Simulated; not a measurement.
Mo3+, 39 electrons, occupied as [Kr] 4d3. Calculated with a radial shooting solver on a logarithmic mesh with Libxc functionals: scalar-relativistic Kohn-Sham, LDA (Slater exchange, VWN5 correlation), spin-polarised, spherical densities, finite nucleus; open shells are filled with parallel spins first (spin-orbit coupling, left out, can overturn this in heavy ions); Fermi nuclear charge, rms radius 4.4091 fm.

Normalised radial functions P(r) = r R(r), r in bohr:

r           4d up    5s up
0.00241    0.0000   0.0320
0.003189   0.0000   0.0403
0.004219   0.0000   0.0502
0.005582   0.0001   0.0616
0.007386   0.0002   0.0738
0.009773   0.0005   0.0858
0.01293    0.0010   0.0953
0.01725    0.0023   0.0989
0.02282    0.0049   0.0913
0.03019    0.0101   0.0674
0.03995    0.0205   0.0229
0.05286    0.0399  -0.0408
0.06994    0.0740  -0.1110
0.09254    0.1290  -0.1596
0.1224     0.2079  -0.1485
0.162      0.3024  -0.0517
0.2161     0.3859   0.1122
0.2859     0.4020   0.2385
0.3783     0.2989   0.2112
0.5005     0.0545  -0.0066
0.6622    -0.2894  -0.2873
0.8762    -0.6248  -0.3941
1.159     -0.8231  -0.1740
1.534     -0.8133   0.2741
2.03      -0.6254   0.6523
2.707     -0.3570   0.7064
3.582     -0.1451   0.4625
4.739     -0.0374   0.1832
6.27      -0.0053   0.0403
8.297     -0.0003   0.0043

4d up: eigenvalue -34.031 eV, 1 radial node at r = 0.525 bohr, <r> = 1.60 bohr, 90 % of the charge inside 2.47 bohr. 5s up (empty): eigenvalue -27.487 eV, 4 radial nodes at r = 0.0445, 0.179, 0.497, 1.30 bohr, <r> = 2.64 bohr, 90 % of the charge inside 3.77 bohr.

The calculation behind this took 0.18 s of wall time on one thread (processor not recorded).
